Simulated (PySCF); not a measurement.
## A small calculation by hand: entropy of an ideal gas

B(H)3(PH3) anion (BH6P), SMILES B.P (of its parts, which are bonded in the computed structure), charge -1, multiplicity 2.

Coordinates come from a PBE-D3(BJ)/def2-SVPD optimisation. The multiplicity is an assumed one; other spin states were not compared. The anion may not be bound against loss of its extra electron, in which case the finite basis holds the electron in place. The isomer is the one that the SMILES or the coordinates give; other isomers of the formula were not compared.

PBE-D3(BJ)/def2-SVPD in PySCF gives the harmonic wavenumbers 100, 463, 496, 557, 718, 765, 777, 854, 1012, 1060, 1092, 1093, 1188, 1631, 2294, 2300, 2349, 2373 cm⁻¹ and the rotational temperatures 2.2251, 0.5044, 0.4749 K. The molar mass is 47.83 g/mol, the symmetry number 1, the spin multiplicity 2.

### Question
Work out the entropy at 298.15 K and 1 atm in the rigid-rotor, harmonic-oscillator model.

### Answer

Translation (Sackur–Tetrode at 1 atm): S = R[1.5 ln M + 2.5 ln T − 1.16487] = 157.0 J/(mol K).
Rotation: q = (√π/σ) T^1.5/√(θA θB θC) = 12500, S = R[ln q + 3/2] = 90.9 J/(mol K).
Vibration: with u = 1.4388 ν/T, each mode gives R[u/(e^u − 1) − ln(1 − e^−u)]:
| ν (cm⁻¹) | modes | u | S (J/(mol K)) |
|---|---|---|---|
| 100 | 1 | 0.48 | 14.45 |
| 463 | 1 | 2.23 | 3.17 |
| 496 | 1 | 2.39 | 2.80 |
| 557 | 1 | 2.69 | 2.22 |
| 718 | 1 | 3.46 | 1.19 |
| 765 | 1 | 3.69 | 0.99 |
| 777 | 1 | 3.75 | 0.95 |
| 854 | 1 | 4.12 | 0.70 |
| 1012 | 1 | 4.88 | 0.37 |
| 1060 | 1 | 5.12 | 0.31 |
| 1092 | 1 | 5.27 | 0.27 |
| 1093 | 1 | 5.27 | 0.27 |
| 1188 | 1 | 5.73 | 0.18 |
| 1631 | 1 | 7.87 | 0.03 |
The stiffer modes add less than 0.005 each. Sum 27.9 J/(mol K).
Spin: R ln 2 = 5.8 J/(mol K).
Total 281.6 J/(mol K); the program's own thermochemistry gives 281.6. Translation makes up 56 % and vibration 10 %. Anharmonicity, hindered rotation and orbital degeneracy are left out.
